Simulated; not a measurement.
The numbers below are computed, except where a source is named.
All-electron atom: Es45+ in [Kr] 4d10 4f8 (the NIST ground configuration). Level of theory: scalar-relativistic Kohn-Sham, BLYP, spin-polarised, spherical densities, finite nucleus; open shells are filled with parallel spins first (spin-orbit coupling, left out, can overturn this in heavy ions); Fermi nuclear charge, rms radius 5.85 fm (estimated from 0.836 A^(1/3) + 0.57 fm) (a radial shooting solver on a logarithmic mesh with Libxc functionals).

Normalised radial functions P(r) = r R(r), r in bohr:

```
   r/bohr * 4f down (the largest magnitude, 2.02, reaches the edge; | marks zero)
 0.000509 *
0.0007295 *
 0.001046 *
 0.001499 *
 0.002148 *
 0.003079 *
 0.004413 *
 0.006326 *
 0.009067 *
    0.013 *
  0.01863 *
  0.02649 |*
  0.03796 | *
  0.05441 |    *
  0.07799 |           *
   0.1118 |                         *
   0.1602 |                                           *
   0.2297 |                                                      *
   0.3292 |                                             *
   0.4718 |                      *
   0.6763 |    *
   0.9694 *
```

4f down: eigenvalue -2246.6 eV, 0 radial nodes, <r> = 0.281 bohr, 90 % of the charge inside 0.421 bohr.

Time and hardware: the run behind this took 0.28 s of wall time on one thread (processor not recorded).
